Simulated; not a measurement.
Consider the cleavage of the Ga–Si bond: `[SiH3][GaH][SH]` + CH₃NH₂ → `C[NH][GaH][SH]` + SiH₄.

Isolated molecules relaxed with PBE0-D4/def2-TZVP; ΔE leaves out vibrations. CCSD(T)/CBS is the MP2 limit (def2-TZVPP, def2-QZVPP) plus CCSD(T) − MP2 in def2-TZVPP, frozen cores. This one scheme is used for every species. Functionals use def2-TZVPP. B3LYP here is the variant with VWN-RPA as its local correlation; programs differ in this. HSE06 is defined as in plane-wave codes. For Ga outer-core shells are correlated without core-valence functions, which leaves a few kJ/mol of doubt a bond. Scalar relativity is left out up to krypton. One conformer a species, not always the lowest.

`[SiH3][GaH][SH]`:

```xyz
8

Si    0.917   -0.840    0.442
Ga   -0.653    0.978    0.353
S    -1.802    1.291   -1.502
H     0.942   -1.583   -0.847
H     0.550   -1.792    1.527
H     2.289   -0.333    0.721
H    -0.992    2.019    1.472
H    -1.252    0.261   -2.166
```

CH₃NH₂:

Cartesian coordinates in Å:
```
C -0.089 -0.561 0.001
N 0.065 0.848 -0.318
H 0.096 -0.830 1.051
H 0.593 -1.149 -0.618
H -1.103 -0.881 -0.251
H 1.002 1.162 -0.102
H -0.566 1.410 0.238
```

`C[NH][GaH][SH]`:

```xyz
10

C    -0.313   -1.261   -1.009
N    -0.032   -0.436    0.142
Ga    0.193    1.361    0.154
S     0.613    2.341    2.085
H    -1.270   -1.790   -0.920
H     0.468   -2.011   -1.185
H    -0.371   -0.641   -1.907
H     0.036   -0.957    1.002
H     0.094    2.191   -1.156
H     0.580    1.201    2.794
```

SiH₄:

Z-matrix (Å, degrees):
```
Si
H 1 1.485
H 1 1.485 2 109.5
H 1 1.485 2 109.5 3 -120.0
H 1 1.485 2 109.5 3 120.0
```

| level | ΔE (kJ/mol) | difference from CCSD(T)/CBS |
| --- | --- | --- |
| HSE06-D4 | -10.0 | 15.1 |
| ωB97X-V | -23.4 | 1.7 |
| ωB97M-V | -21.9 | 3.2 |
| BLYP | -17.0 | 8.1 |
| PBE0 | -9.3 | 15.8 |
| B3LYP | -18.5 | 6.6 |
| HSE06 | -9.2 | 15.9 |
| LC-ωPBE | -20.7 | 4.4 |
| RPA@PBE/def2-TZVPP | -28.7 | -3.6 |
| HF/def2-SVP | -33.1 | -8.0 |
| MP2/def2-SVP | -42.7 | -17.6 |
| CCSD(T)/def2-SVP | -36.3 | -11.2 |
| MP2/def2-TZVPP | -34.5 | -9.4 |
| CCSD/def2-TZVPP | -27.1 | -2.0 |
| MP2/CBS(def2) | -32.1 | -7.0 |
| CCSD/CBS(def2) | -24.7 | 0.4 |
| CCSD(T)/CBS | -25.1 | 0 |

(1) What do rigid-rotor, harmonic-oscillator terms from PBE0-D4/def2-TZVP frequencies (298.15 K, 1 bar) make of the CCSD(T)/CBS value? (Estimate.)

Largest T1 diagnostic among the species: 0.014.

Results:

(1) The calculation gave: ΔZPE = -9.4 kJ/mol, ΔH = -34.2 kJ/mol, ΔS = -33 J/(mol·K), ΔG = -24.2 kJ/mol. Modes under 50 cm⁻¹ make the entropy rough.

At CCSD(T), def2-SVP lies −11.2 kJ/mol from the extrapolated value and def2-TZVPP −2.4 kJ/mol. Leaving LDA and LC-ωPBE aside and taking each functional with its dispersion term where it has one, the values, not all of them listed here, spread over 18.4 kJ/mol, from CAM-B3LYP-D4 to PBE-D4. LDA lies −8.7 kJ/mol from PBE without D4. From BLYP to BHLYP (50 % exact exchange), in def2-TZVPP and without D4, ΔE moves by −5.9 kJ/mol.

CCSD(T)/CBS has its own doubt, a few kJ/mol and more with outer-core shells, so smaller differences from it don't rank the levels.

Wall times of runs on species here (5 to 10 atoms): PBE-D4/def2-TZVPP single point (4 runs), 0.6 to 3 s each on 2 to 4 threads; B3LYP-D4/def2-TZVPP single point (4 runs), 0.65 to 6 s each on 2 to 4 threads; LC-wPBE/def2-TZVPP single point (2 runs), 3 to 3.6 s each on 2 to 4 threads; B97M-V/def2-TZVPP single point (4 runs), 2 to 11 s each on 2 to 4 threads; CCSD(T)/def2-QZVPP single point, 12 s on 2 threads; PBE0-D4/def2-TZVP vibrational analysis (4 runs), 9 s to 2.7 min each on 2 to 4 threads. They ran on Intel Xeon Platinum 8259CL or Intel Xeon Platinum 8488C (where recorded). Some hosts were shared with other jobs. The program was a development build.
